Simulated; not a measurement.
# Energy profile

The step: CH₅B ([BH2][CH3]) + H₂O + NH₃ → BNH₄ ([BH2][NH2]) + CH₄ + H₂O; bonds formed: C2–H7, H5–O8; dative contacts that become bonds: B1–N6; bonds broken: B1–C2, H5–N6, H7–O8 (atoms numbered as in the saddle structure below).

```json
{"atom": "B1", "x (Å)": "-0.6630", "y (Å)": "0.2352", "z (Å)": "-0.6786"}
{"atom": "C2", "x (Å)": "-0.2458", "y (Å)": "-1.4171", "z (Å)": "0.0103"}
{"atom": "H3", "x (Å)": "-1.0015", "y (Å)": "-0.1344", "z (Å)": "-1.7757"}
{"atom": "H4", "x (Å)": "-1.5634", "y (Å)": "0.6938", "z (Å)": "-0.0129"}
{"atom": "H5", "x (Å)": "0.9075", "y (Å)": "0.9730", "z (Å)": "0.6514"}
{"atom": "N6", "x (Å)": "0.5419", "y (Å)": "1.2086", "z (Å)": "-0.6710"}
{"atom": "H7", "x (Å)": "0.1272", "y (Å)": "-0.4274", "z (Å)": "0.7898"}
{"atom": "O8", "x (Å)": "0.8766", "y (Å)": "0.3696", "z (Å)": "1.5940"}
{"atom": "H9", "x (Å)": "-0.0359", "y (Å)": "-1.8870", "z (Å)": "0.9854"}
{"atom": "H10", "x (Å)": "0.5026", "y (Å)": "-1.8122", "z (Å)": "-0.6746"}
{"atom": "H11", "x (Å)": "-1.2384", "y (Å)": "-1.7821", "z (Å)": "-0.2433"}
{"atom": "H12", "x (Å)": "1.2473", "y (Å)": "0.9980", "z (Å)": "-1.3664"}
{"atom": "H13", "x (Å)": "0.2333", "y (Å)": "2.1586", "z (Å)": "-0.8338"}
{"atom": "H14", "x (Å)": "0.3116", "y (Å)": "0.8233", "z (Å)": "2.2253"}
```

Electronic energies by CCSD(T) at an estimated basis limit (MP2 extrapolated from triple and quadruple zeta, plus CCSD(T) − MP2 in triple zeta), on PBE0-D4/def2-TZVP structures; CH10BNO, singlet; no counterpoise correction. Program: an electronic-structure code. Basis: def2-TZVPP and def2-QZVPP. Cores are frozen in the correlated methods. Extrapolation: Hartree–Fock as exp(−7.88 √X), correlation as X^−2.97.

(1) Give the profile in eV, counted from the separated reactants. (Judge from chemistry; the value comes from the calculation.)

No T1 diagnostic of these runs exceeds 0.013.

Results:

(1) By the calculation:
| point | eV |
| --- | --- |
| separated: CH5B (linked as [BH2][CH3]; B1, C2, H3, H4, H9, H10, H11; singlet) + NH3 (H5, N6, H12, H13; singlet) + H2O (H7, O8, H14; singlet) | 0.000 |
| start structure | -1.488 |
| saddle | 0.588 |
| end structure | -1.755 |
| separated: BNH4 (linked as [BH2][NH2]; B1, H3, H4, N6, H12, H13; singlet) + CH4 (C2, H7, H9, H10, H11; singlet) + H2O (H5, O8, H14; singlet) | -1.516 |

The step is the kind of exchange with an N–H group that builds nitride films in atomic layer and chemical vapour deposition.

For scale, one of the runs: CCSD(T)/def2-TZVPP, 264 basis functions (an equivalent command: `dft run in.yaml --threads 4`). Hardware: 4 CPU threads, shared host. Wall time 2.4 min; peak host memory 6.8 GiB.
